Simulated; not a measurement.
Nudged elastic band run: FGaH$_{2}$OS

Input file:

```yaml
crystal:
  periodic: [false, false, false]
  atoms:
    - { symbol: F, position_ang: [-0.485666, -2.569471, 0.241298] }
    - { symbol: Ga, position_ang: [0.304106, -1.006261, 0.272414] }
    - { symbol: O, position_ang: [-0.904338, 0.315576, 0.064434] }
    - { symbol: S, position_ang: [-0.376514, 1.923268, 0.147989] }
    - { symbol: H, position_ang: [1.831622, -0.853147, 0.460077] }
    - { symbol: H, position_ang: [-0.36921, 2.190046, -1.186222] }
basis:
  gaussian: { orbitals: def2-SVP }
hamiltonian:
  xc: b3lyp
neb:
  order_check: false
  images: 5
  f_tol: 0.03
  max_iterations: 56
  final_atoms:
    - { symbol: F, position_ang: [-0.53914845, -2.50375742, 0.58962051] }
    - { symbol: Ga, position_ang: [0.30856613, -1.01391883, 0.22973361] }
    - { symbol: O, position_ang: [-0.82630605, 0.21398806, -0.44579084] }
    - { symbol: S, position_ang: [-0.20003312, 1.70015941, -0.96439941] }
    - { symbol: H, position_ang: [1.82576057, -0.84333291, 0.47902609] }
    - { symbol: H, position_ang: [-0.56883907, 2.44687269, 0.11180004] }
  initial_path:
    images:
      - { positions_ang: [[-0.485666, -2.569471, 0.241298], [0.304106, -1.006261, 0.272414], [-0.904338, 0.315576, 0.064434], [-0.376514, 1.923268, 0.147989], [1.831622, -0.853147, 0.460077], [-0.36921, 2.190046, -1.186222]] }
      - { positions_ang: [[-0.53234514, -2.53005137, 0.24275053], [0.34696751, -1.03244057, 0.28152857], [-0.73680121, 0.32483463, -0.07185576], [-0.24932729, 1.93405964, -0.06156208], [1.83490141, -0.96470953, 0.59642396], [-0.66339527, 2.26831819, -0.98729523]] }
      - { positions_ang: [[-0.57902429, -2.49063174, 0.24420305], [0.38982902, -1.05862014, 0.29064315], [-0.56926443, 0.33409327, -0.20814551], [-0.12214058, 1.94485129, -0.27111315], [1.83818081, -1.07627205, 0.73277092], [-0.95758054, 2.34659038, -0.78836846]] }
      - { positions_ang: [[-0.62570343, -2.45121212, 0.24565558], [0.43269053, -1.0847997, 0.29975772], [-0.40172764, 0.3433519, -0.34443527], [0.00504614, 1.95564293, -0.48066423], [1.84146022, -1.18783458, 0.86911788], [-1.25176581, 2.42486257, -0.58944168]] }
      - { positions_ang: [[-0.59685177, -2.46872722, 0.36031056], [0.39131573, -1.06117274, 0.27641635], [-0.54325378, 0.30023062, -0.37822046], [-0.06331362, 1.87048175, -0.64190929], [1.836227, -1.07300069, 0.73908728], [-1.02412356, 2.43219928, -0.35569444]] }
      - { positions_ang: [[-0.56800011, -2.48624232, 0.47496553], [0.34994093, -1.03754579, 0.25307498], [-0.68477992, 0.25710934, -0.41200565], [-0.13167337, 1.78532058, -0.80315435], [1.83099379, -0.9581668, 0.60905669], [-0.79648132, 2.43953599, -0.1219472]] }
      - { positions_ang: [[-0.53914845, -2.50375742, 0.58962051], [0.30856613, -1.01391883, 0.22973361], [-0.82630605, 0.21398806, -0.44579084], [-0.20003312, 1.70015941, -0.96439941], [1.82576057, -0.84333291, 0.47902609], [-0.56883907, 2.44687269, 0.11180004]] }
```

Command:

```bash
$ dft run input.yaml --threads 1 --pin off --max-ram 2048MiB --backend cpu --events-out ev --progress --plain --runs-dir out
```

Output, in part (warnings, iteration lines, the closing report on the highest movable image, with atoms numbered from 0):

```
NEB end point (image 0): max|allowed force component| = 8.391e-3 eV/Å (the criterion of neb.relax_end_points is 1.000e-2)
NEB end point (image 6): max|allowed force component| = 3.897e-3 eV/Å (the criterion of neb.relax_end_points is 1.000e-2)
NEB iter   1: max|band force component| = 1.281e1 eV/Å  barrier→ = 2.0341 eV  barrier← = 2.0341 eV  Δτ_max = 0.1836 Å  (183 SCF iters)
NEB iter   2: max|band force component| = 4.441e0 eV/Å  barrier→ = 0.4124 eV  barrier← = 0.4124 eV  Δτ_max = 0.1137 Å  (157 SCF iters)
NEB iter   3: max|band force component| = 1.906e0 eV/Å  barrier→ = 0.1478 eV  barrier← = 0.1477 eV  Δτ_max = 0.1143 Å  (155 SCF iters)
NEB iter   4: max|band force component| = 4.304e-1 eV/Å  barrier→ = 0.0725 eV  barrier← = 0.0725 eV  CI = image 3  Δτ_max = 0.0455 Å  (156 SCF iters)
NEB iter   5: max|band force component| = 1.159e-1 eV/Å  barrier→ = 0.0696 eV  barrier← = 0.0696 eV  CI = image 3  Δτ_max = 0.0269 Å  (154 SCF iters)
NEB iter   6: max|band force component| = 9.899e-2 eV/Å  barrier→ = 0.0667 eV  barrier← = 0.0667 eV  CI = image 3  Δτ_max = 0.0346 Å  (148 SCF iters)
NEB iter   7: max|band force component| = 5.212e-2 eV/Å  barrier→ = 0.0660 eV  barrier← = 0.0660 eV  CI = image 3  Δτ_max = 0.0148 Å  (152 SCF iters)
NEB iter   8: max|band force component| = 3.185e-2 eV/Å  barrier→ = 0.0657 eV  barrier← = 0.0657 eV  CI = image 3  Δτ_max = 0.0068 Å  (148 SCF iters)
NEB iter   9: max|band force component| = 1.739e-2 eV/Å  barrier→ = 0.0657 eV  barrier← = 0.0657 eV  CI = image 3  Δτ_max = 0.0000 Å  (260 SCF iters)
Total energy: -67998.30838089 eV, -2498.8917420889 hartree
Atom 0 at    -0.585417    -2.525396     0.250211 Å, force    -0.001588    -0.001247     0.000057 eV/Å
Atom 1 at     0.393582    -1.075684     0.304028 Å, force    -0.001760    -0.005563    -0.000945 eV/Å
Atom 2 at    -0.574022     0.329585    -0.233505 Å, force     0.004230     0.007415     0.000521 eV/Å
Atom 3 at     0.026618     1.914556    -0.317293 Å, force     0.000479    -0.006092     0.000941 eV/Å
Atom 4 at     1.870381    -1.101189     0.761837 Å, force     0.002041     0.003229     0.000705 eV/Å
Atom 5 at    -1.131142     2.458140    -0.765288 Å, force    -0.003402     0.002258    -0.001278 eV/Å
Dipole moment:     0.318548     0.336818     0.041035 e Å
```

The forces met the threshold. A vibrational analysis at the climbing image gives one clearly imaginary mode, 156i cm⁻¹: a first-order saddle point.

Final band (atoms are numbered from 1 in the order of the input):

```csv
image,path coordinate (Å),energy (eV),dihedral Ga2–O3–S4–H6 (°)
0,0.00,0.000,102
1,0.45,0.015,123
2,0.90,0.048,150
3,1.34,0.066,-180
4,1.80,0.047,-150
5,2.25,0.014,-122
6,2.70,0.000,-102
```

Time of the run: 5.2 min on 1 thread of Arm Neoverse N1 (shared host), peak memory 0.19 GiB.
